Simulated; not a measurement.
Stepwise reaction of `C=C[SiH](F)C=C` with hydrogen fluoride, as a gas-phase model of exchange steps in deposition or etching. ΔE in kJ/mol; ΔG adds harmonic PBE0-D4 terms to CCSD(T)/CBS, at 1 bar.

Calculated with an electronic-structure code (gas phase, PBE0-D4/def2-TZVP geometries, no zero-point term in ΔE). CBS: MP2 limit from def2 TZ/QZ plus the TZ coupled-cluster correction, frozen cores. This one scheme is used for every species. Functionals use def2-TZVPP. B3LYP here is the variant with VWN-RPA as its local correlation; programs differ in this. One conformer a species, not always the lowest.

| step | reaction | PBE-D4 | B3LYP-D4 | ωB97M-V | CCSD(T)/CBS | ΔG(600 K) |
| --- | --- | --- | --- | --- | --- | --- |
| 2 | `C=C[SiH](F)F` + H–F → `F[SiH](F)F` + `C=C` | -135.9 | -148.0 | -148.6 | -147.3 | -141.3 |

Problem. Give the row of step 1, `C=C[SiH](F)C=C` + H–F → `C=C[SiH](F)F` + `C=C`. (Estimate.)

Solution. The calculation gave: 
```csv
step,reaction,PBE-D4,B3LYP-D4,ωB97M-V,CCSD(T)/CBS,ΔG(600 K)
1,`C=C[SiH](F)C=C` + H–F → `C=C[SiH](F)F` + `C=C`,-136.4,-149.3,-149.0,-145.0,-144.1
```

Problem. By hand: ΔE of the 2 steps together at CCSD(T)/CBS.

Solution. (-145.0) + (-147.3) = -292.3 kJ/mol, or -146.2 kJ/mol a step.

In ΔE the steps differ by no more than 2.3 kJ/mol. All are downhill at CCSD(T)/CBS. ΔG lies between -144.1 and -141.3 kJ/mol a step. PBE-D4 differs from CCSD(T)/CBS by 8.6 to 11.4 kJ/mol a step. Only this route is followed, and other bonds may react first. Isolated molecules leave out the surface, adducts and barriers. Largest T1 diagnostic: 0.012.

Wall-clock times of runs on species here (2 to 13 atoms): PBE-D4/def2-TZVPP single point (5 runs), 0.2 to 4 s each; B3LYP-D4/def2-TZVPP single point (5 runs), 0.25 to 7 s each; PBE0-D4/def2-TZVP relaxation (5 runs), 0.76 to 66 s each; PBE0-D4/def2-TZVP vibrational analysis (5 runs), 1.2 s to 3.6 min each. They ran on 2 to 4 threads of AMD EPYC 7R13 or Arm Neoverse V2 (where recorded). Some hosts were shared, so the times are rough. The program was a development build.
